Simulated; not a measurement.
Question: These are the eigenvalues of the occupied orbitals of an atom or ion with whole-number occupations (Ry). Method: Dirac Kohn-Sham, exchange-only PBE, spin-unpolarised, spherical densities, finite nucleus; Fermi nuclear charge, rms radius of each element as measured or else 0.836 A^(1/3) + 0.57 fm; computed with a radial shooting solver on a logarithmic mesh with Libxc functionals.

1s1/2: -9192.599
2s1/2: -2089.867
2p1/2: -2038.021
2p3/2: -1736.991
3s1/2: -814.7634
3p1/2: -794.5907
3p3/2: -715.2288
3d3/2: -688.5062

Which element is it, and in what charge state? The configuration may be excited. Open shells, if any, fill j = l - 1/2 first.

Answer: Z = 93, neptunium, charge +74: Np74+ in [Ar] 3d1. The list shows which subshells hold electrons but not how many an open one holds; the 1s level, -4596.3 hartree, gives Z - s = 95.9 by -(Z - s)^2/2, which with screening and relativity narrows Z to a few neighbours, and the depths of the outer levels then fix element, charge and occupations together.

Run time: the run behind this took 0.06 s (wall time) on one thread (processor not recorded).
